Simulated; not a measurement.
Cost against result

Saddle point of C2H7BClN, closed shell (C₂H₇BClN ([CH3][NH][B]([CH3])[Cl]) → C₂H₆BN ([CH3][B][N][CH3]) + HCl; bonds formed: Cl2–H5; bonds broken: B1–Cl2, N3–H5), PBE0-D4/def2-TZVP structure:

```json
{"atom": "B1", "x (Å)": "-0.3653", "y (Å)": "0.0746", "z (Å)": "-0.4359"}
{"atom": "Cl2", "x (Å)": "1.8886", "y (Å)": "-0.4775", "z (Å)": "-1.8673"}
{"atom": "N3", "x (Å)": "0.4997", "y (Å)": "-0.1041", "z (Å)": "0.5039"}
{"atom": "C4", "x (Å)": "0.7531", "y (Å)": "-0.1310", "z (Å)": "1.9120"}
{"atom": "H5", "x (Å)": "1.3811", "y (Å)": "-0.3266", "z (Å)": "-0.3503"}
{"atom": "C6", "x (Å)": "-1.4581", "y (Å)": "0.3037", "z (Å)": "-1.4631"}
{"atom": "H7", "x (Å)": "1.5185", "y (Å)": "0.6042", "z (Å)": "2.1693"}
{"atom": "H8", "x (Å)": "-0.1502", "y (Å)": "0.0918", "z (Å)": "2.4819"}
{"atom": "H9", "x (Å)": "1.1187", "y (Å)": "-1.1164", "z (Å)": "2.2082"}
{"atom": "H10", "x (Å)": "-2.4055", "y (Å)": "0.5314", "z (Å)": "-0.9645"}
{"atom": "H11", "x (Å)": "-1.5883", "y (Å)": "-0.5878", "z (Å)": "-2.0792"}
{"atom": "H12", "x (Å)": "-1.1925", "y (Å)": "1.1377", "z (Å)": "-2.1152"}
```

Barriers are electronic and count from the start structure reached by relaxing down the imaginary mode.

Program: an electronic-structure code. Basis: as named in each row. Cores are frozen in the correlated methods. B3LYP uses VWN-RPA correlation. Extrapolation: Hartree–Fock as exp(−7.88 √X), correlation as X^−2.97.

Times are rough, for one single point on 8 threads of a shared host (AMD EPYC 7R43).

The estimate by CCSD(T) at an estimated basis limit (MP2 extrapolated from triple and quadruple zeta, plus CCSD(T) − MP2 in triple zeta) is 259.4 kJ/mol.

| method | basis | time (s) | barrier (kJ/mol) | method less estimate |
| --- | --- | --- | --- | --- |
| HF | STO-3G | under 1 | 393.3 | 133.9 |
| PBE-D4 | STO-3G | under 1 | 307.3 | 47.9 |
| SPW92 | def2-SVP | under 1 | 246.1 | -13.3 |
| B3LYP-D4 | 6-31G | under 1 | 231.7 | -27.7 |
| PBE-D4 | def2-SVP | under 1 | 241.5 | -17.9 |
| PBE0-D4 | def2-SVP | 1 | 261.5 | 2.1 |
| SPW92 | def2-TZVPP | 1 | 236.9 | -22.5 |
| PBE-D4 | def2-TZVPP | 2 | 233.6 | -25.8 |
| BLYP-D4 | def2-TZVPP | 2 | 224.1 | -35.4 |
| B3LYP-D4 | def2-TZVPP | 2 | 241.1 | -18.3 |
| BHLYP-D4 | def2-TZVPP | 2 | 261.8 | 2.4 |
| PBE0-D4 | def2-TZVPP | 2 | 252.7 | -6.7 |
| r2SCAN-D4 | def2-TZVPP | 2 | 243.4 | -16.0 |
| CAM-B3LYP-D4 | def2-TZVPP | 3 | 252.3 | -7.1 |
| wB97M-V | def2-SVP | 3 | 266.9 | 7.4 |
| r2SCAN0-D4 | def2-TZVPP | 3 | 256.9 | -2.5 |
| B97M-V | def2-TZVPP | 5 | 253.7 | -5.7 |
| B2PLYP | def2-TZVPP | 5 | 249.8 | -9.6 |
| PBE-QIDH | def2-TZVPP | 5 | 266.3 | 6.8 |
| wB97X-V | def2-TZVPP | 5 | 263.2 | 3.7 |
| RPA on PBE | def2-TZVPP | 5 | 266.7 | 7.3 |
| CCSD(T) | def2-SVP | 6 | 283.1 | 23.7 |
| wB97M-V | def2-TZVPP | 6 | 256.7 | -2.8 |
| MP2 | def2-QZVPP | 19 | 257.8 | -1.6 |
| CCSD(T) | def2-TZVPP | 120 | 265.5 | 6.0 |

All methods are single points on the PBE0-D4 structures.

The T1 diagnostic stays at or below 0.014.

Labels in which every atom is bracketed show which atoms are joined, not bond orders.
